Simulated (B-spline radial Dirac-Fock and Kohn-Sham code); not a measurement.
## Photoemission from Lr at Ag Lα (2984.4 eV), detector at θ = 45°, φ = 0°

System: atomic lawrencium in the configuration [Rn] 5f14 7s2 7p1. Calculated with a radial B-spline solver, using Dirac-Hartree-Slater photoionisation with a Latter tail; cross sections with all multipoles, angular parameters from the dipole term and its interference with E2. Thresholds are orbital energies of the model. For linearly polarised light dσ/dΩ = σ/(4π) [1 + β P₂(cos θ) + (δ + γ cos²θ) sin θ cos φ], with θ from the polarisation vector and φ the angle between the beam and the projection of the electron momentum on the plane normal to the polarisation. The dipole factor is 1 + βP₂ and the non-dipole term is the rest of the bracket. Open shells are filled statistically over j.

| subshell | threshold (eV) | σ (kb) | β | γ | δ | dipole factor | non-dipole term | dσ/dΩ (kb/sr) |
| --- | --- | --- | --- | --- | --- | --- | --- | --- |
| 4s | 2155.6 | 11.3 | 1.21 | 1.16 | 0.010 | 1.303 | +0.417 | 1.55 |
| 4p1/2 | 1957.1 | 10.9 | 1.02 | 1.02 | 0.052 | 1.254 | +0.399 | 1.44 |
| 4p3/2 | 1504.0 | 48.9 | 1.13 | 0.40 | 0.017 | 1.282 | +0.152 | 5.59 |
| 4d3/2 | 1188.5 | 68.0 | 0.97 | -0.01 | 0.010 | 1.244 | +0.004 | 6.75 |
| 4d5/2 | 1109.0 | 97.3 | 1.24 | -0.05 | 0.010 | 1.310 | -0.010 | 10.1 |
| 4f5/2 | 691.9 | 76.7 | 1.05 | 0.22 | 0.096 | 1.264 | +0.146 | 8.61 |
| 4f7/2 | 669.3 | 95.2 | 1.05 | 0.25 | 0.098 | 1.263 | +0.157 | 10.8 |
| 5s | 511.3 | 4.19 | 1.41 | 0.84 | -0.001 | 1.353 | +0.295 | 0.549 |
| 5p1/2 | 426.6 | 4.17 | 1.50 | 0.66 | -0.026 | 1.375 | +0.215 | 0.528 |
| 5p3/2 | 305.5 | 14.1 | 1.40 | 0.21 | -0.010 | 1.349 | +0.066 | 1.59 |
| 5d3/2 | 180.6 | 15.1 | 1.23 | -0.04 | 0.010 | 1.308 | -0.008 | 1.56 |
| 5d5/2 | 162.7 | 21.0 | 1.41 | -0.04 | 0.010 | 1.353 | -0.008 | 2.25 |
| 5f5/2 | 22.64 | 9.09 | 1.14 | 0.31 | 0.090 | 1.285 | +0.175 | 1.06 |
| 5f7/2 | 19.74 | 11.0 | 1.13 | 0.34 | 0.091 | 1.281 | +0.185 | 1.28 |
| 6s | 78.62 | 0.923 | 1.44 | 0.76 | -0.002 | 1.361 | +0.266 | 0.119 |
| 6p1/2 | 52.18 | 0.788 | 1.56 | 0.56 | -0.028 | 1.391 | +0.178 | 0.0983 |
| 6p3/2 | 32.44 | 2.15 | 1.44 | 0.17 | -0.011 | 1.359 | +0.053 | 0.241 |
| 7s | 8.00 | 0.0960 | 1.45 | 0.74 | -0.002 | 1.362 | +0.261 | 0.0124 |
| 7p1/2 | 4.03 | 0.00764 | 1.57 | 0.55 | -0.028 | 1.392 | +0.174 | 0.000952 |
| 7p3/2 | 3.03 | 0.0155 | 1.44 | 0.17 | -0.011 | 1.360 | +0.051 | 0.00174 |
